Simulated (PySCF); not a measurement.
PySCF was given this input:
```python
from pyscf import gto, scf, cc

mol = gto.M(
    atom='''
C     1.98742222   -0.71387019    1.21039640
C     1.55347815    0.02772452    0.23549644
Si   -0.40674766    0.15074491   -0.16653861
C    -0.62098056    1.98758016   -0.57878704
C    -1.51306925   -0.51904359    1.21237923
C    -0.22472511   -1.09503153   -1.63248113
H     3.02814494   -0.66592410    1.52054307
H     1.38616650   -1.39444468    1.79194372
H     2.13537443    0.66765115   -0.40495820
H    -1.65171731    2.18907041   -0.86195158
H     0.01401259    2.29848376   -1.40600822
H    -0.39466899    2.63030928    0.26936202
H    -1.34268535    0.00041892    2.15316636
H    -2.56436871   -0.38211288    0.96723872
H    -1.36417064   -1.58259184    1.38769868
H     0.45494310   -0.72256590   -2.39229668
H     0.11608295   -2.07310296   -1.30794618
H    -1.21539909   -1.19977601   -2.06727446
''',
    basis='sto-3g',
    charge=1,
    spin=1,
    verbose=4,
)

mf = scf.UHF(mol)
mf.kernel()

mycc = cc.CCSD(mf)
mycc.kernel()
et = mycc.ccsd_t()
print('E(CCSD(T)) = %.10f' % (mycc.e_tot + et))
```

Problem. What does this run give for the SCF-reference Mulliken (on the basis functions themselves) charges in atom order, SCF-reference HOMO energy, SCF-reference <S^2>, coupled-cluster correlation energy (without the perturbative part)?

Solution. 
| Item | Value |
|---|---|
| SCF-reference Mulliken (on the basis functions themselves) charges in atom order | C1 -0.01, C2 -0.07, Si3 0.92, C4 -0.36, C5 -0.37, C6 -0.35, H7 0.17, H8 0.16, H9 0.16, H10 0.09, H11 0.08, H12 0.08, H13 0.08, H14 0.10, H15 0.08, H16 0.08, H17 0.08, H18 0.10 |
| SCF-reference HOMO energy | -15.05 eV |
| SCF-reference <S^2> | 0.800 |
| coupled-cluster correlation energy (without the perturbative part) | -0.3973 Eh |

These values belong to the state on which the SCF converged, which isn't shown to be the lowest.
